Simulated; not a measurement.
Species: Cf34+. Configuration: [Kr] 4d10 4f14 5s2 5p2 (the NIST ground configuration).

Calculated with a radial shooting solver on a logarithmic mesh with Libxc functionals: scalar-relativistic Kohn-Sham, r2SCAN, spin-polarised, spherical densities, finite nucleus; open shells are filled with parallel spins first (spin-orbit coupling, left out, can overturn this in heavy ions); meta-GGA in the generalised Kohn-Sham scheme; Fermi nuclear charge, rms radius 5.84 fm (estimated from 0.836 A^(1/3) + 0.57 fm).

Energy parts (eV):
| part | energy |
|---|---|
| total | -881062.23 |
| kinetic | 1067966.72 |
| electron-nucleus | -2188270.38 |
| Hartree | 252503.56 |
| exchange-correlation | -13262.14 |

Orbitals (lengths in bohr, moments of r in powers of bohr; <r^-3> diverges for s and p1/2; r(90%) holds 90 % of the orbital's charge):
orbital  occ.  eigenvalue (eV)  r(90%)      <r^2>       <r^4>  <r^-3>
1s up       1        -136717.4  0.0231  0.0002179   1.390e-07       -
1s down     1        -136716.1  0.0231  0.0002179   1.390e-07       -
2s up       1        -27107.28  0.0815   0.003224  0.00001838       -
2s down     1        -27106.97  0.0815   0.003224  0.00001838       -
2p up       3        -22190.87  0.0809   0.002989  0.00001793   62530
2p down     3        -22190.11  0.0809   0.002989  0.00001793   62530
3s up       1        -7770.147   0.197    0.02061   0.0006419       -
3s down     1        -7769.679   0.197    0.02061   0.0006418       -
3p up       3        -6419.526   0.209    0.02268   0.0008048   15640
3p down     3        -6418.959   0.209    0.02268   0.0008047   15640
3d up       5        -5359.886   0.197    0.01899   0.0006261    1631
3d down     5        -5359.254   0.197    0.01899   0.0006260    1631
4s up       1        -2795.954   0.409    0.09257     0.01216       -
4s down     1        -2794.753   0.409    0.09257     0.01215       -
4p up       3        -2349.648   0.446     0.1089     0.01708    4352
4p down     3        -2348.514   0.446     0.1088     0.01702    4350
4d up       5        -1940.263   0.468     0.1162     0.02031   424.4
4d down     5        -1938.936   0.467     0.1159     0.02018   424.7
4f up       7        -1525.906   0.464     0.1072     0.01921   99.29
4f down     7        -1524.491   0.463     0.1068     0.01901   99.48
5s up       1        -1334.785   0.762     0.3338      0.1504       -
5s down     1        -1325.534   0.760     0.3318      0.1489       -
5p up       2        -1169.639   0.830     0.3945      0.2108    1433
5p down     0        -1159.837   0.830     0.3941      0.2108    1441
5d up       0        -1003.448   0.893     0.4513      0.2802   140.2
5d down     0        -994.9164   0.896     0.4533      0.2830   139.6
6s up       0        -780.1451    1.24     0.8961       1.065       -
6s down     0        -779.3427    1.24     0.9007       1.071       -

The highest occupied level is 5p up at -1169.6 eV. Spin moment in Bohr magnetons: 2. The electron density at the nucleus is 1.149e+07 e/bohr^3 (large components only). The density falls to 0.001 e/bohr^3 at r = 1.29 bohr. For comparison, the ionisation energy in NIST's Atomic Spectra Database is 1250 eV (theoretical). In exact Kohn-Sham theory the highest level is minus the ionisation energy, but local and semilocal functionals leave it too shallow, through self-interaction and a potential that decays too fast; potentials with the right tail come closer. Summed over all electrons, <r^2> = 5.344 bohr^2, which gives a Langevin (diamagnetic) susceptibility term of -4.23 x 10^-6 cm^3/mol.

Time and hardware: the calculation behind this took 0.28 s of wall time on one thread (processor not recorded).
